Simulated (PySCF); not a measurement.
**Calibrating a computed adiabatic ionisation energy**

These are calculated values, ωB97X-D3(BJ)/ma-def2-TZVP in PySCF (grid level 2) at geometries from PBE0-D3(BJ)/def2-SVP. The prefix ma- adds one diffuse s and one diffuse p function on all atoms but H. Zero-point energies come from unscaled PBE0-D3(BJ)/def2-SVP harmonic frequencies.

```csv
molecule,computed / eV,measured / eV
"styrene, `C=Cc1ccccc1` (C8H8)",8.29,8.46
`C=C/C=C/C` (C5H8),8.30,8.59
`CC=C=CC` (C5H8),8.63,?
`C/C=C/CC` (C5H10),8.78,9.04
`C=C=CC` (C4H6),9.01,9.13
"propylene, `C=CC` (C3H6)",9.51,9.73
`C1CCC1` (C4H8),9.69,9.80
```

Task: Fit a straight line to the complete rows and predict the measured value of 2,3-pentadiene, `CC=C=CC` (C5H8).

Result: measured = 0.755 + 0.9373·computed (6 points, rms 0.06 eV, correlation 0.993). At 8.63 this gives 8.84 eV; the measured value is 9.13 eV, so the fit is off by 0.29. That is 4.9 times the rms, an unusual miss.

Measured values: NIST Chemistry WebBook, evaluated or the median of agreeing entries.

2,3-pentadiene: the gap is larger than usual, and may come from another state, site, conformer or species, from an onset or band maximum that doesn't mark the energy named, from the functional or basis, or from an outlying measurement.

(2,3-pentadiene) Structures, frequencies and single points took 13 min of wall time on 1 thread of Arm Neoverse V2 (shared host), launched as `OMP_NUM_THREADS=1 python redox_run.py task.json out`.
